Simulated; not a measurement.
`C[Se][In]([F])[F]` + H₂Se → `[F][In]([F])[SeH]` + `C[SeH]`  (ligand exchange at the In–Se bond)

Gas-phase electronic energies from the program, PBE0-D4/def2-TZVP geometries. CCSD(T)/CBS is the MP2 limit (def2-TZVPP, def2-QZVPP) plus CCSD(T) − MP2 in def2-TZVPP, frozen cores. Functionals use def2-TZVPP. Elements past krypton have def2 core potentials. For In, Se outer-core shells are correlated without core-valence functions, which leaves a few kJ/mol of doubt a bond. Scalar relativity is left out up to krypton. Each species was taken in one conformer, which may not be the lowest.

(1) Is it downhill or uphill in electronic energy at CCSD(T)/CBS, and by how much? (An estimate is asked.)

(2) What do these levels give: LDA (SPW92), PBE-D4, BHLYP-D4, ωB97M-V, B2PLYP, PBE, PBE0, CAM-B3LYP, MP2/def2-SVP, SCS-MP2/def2-TZVPP, HF/CBS(def2), MP2/CBS(def2)? (Estimate.)

Largest T1 diagnostic among the species: 0.015.

Answers

(1) The calculation gave: Nearly level: ΔE = +0.1 kJ/mol.

(2) The program gave: LDA (SPW92) 0.3, PBE-D4 0.8, BHLYP-D4 -0.7, ωB97M-V -1.9, B2PLYP -2.0, PBE -1.2, PBE0 -2.9, CAM-B3LYP -3.2, MP2/def2-SVP -2.7, SCS-MP2/def2-TZVPP -1.9, HF/CBS(def2) -6.8, MP2/CBS(def2) 0.7 kJ/mol.

In def2-TZVPP, CCSD(T) changes the Hartree–Fock value by +5.1 kJ/mol (the triples alone add +1.0 kJ/mol) and MP2 changes it by +5.6 kJ/mol. Leaving LDA and LC-ωPBE aside and taking each functional with its dispersion term where it has one, the values, not all of them listed here, spread over 5.6 kJ/mol, from PBE-QIDH to BLYP-D4.

Wall times of runs on species here (3 to 8 atoms): BLYP-D4/def2-TZVPP single point (4 runs), 0.5 to 2.1 s each; PBE0-D4/def2-TZVP vibrational analysis (4 runs), 4.5 s to 2.2 min each. They ran on 2 to 4 threads of AMD EPYC 7R13 or Arm Neoverse V2 (where recorded). Some hosts were shared, so the times are rough. The program was a development build.
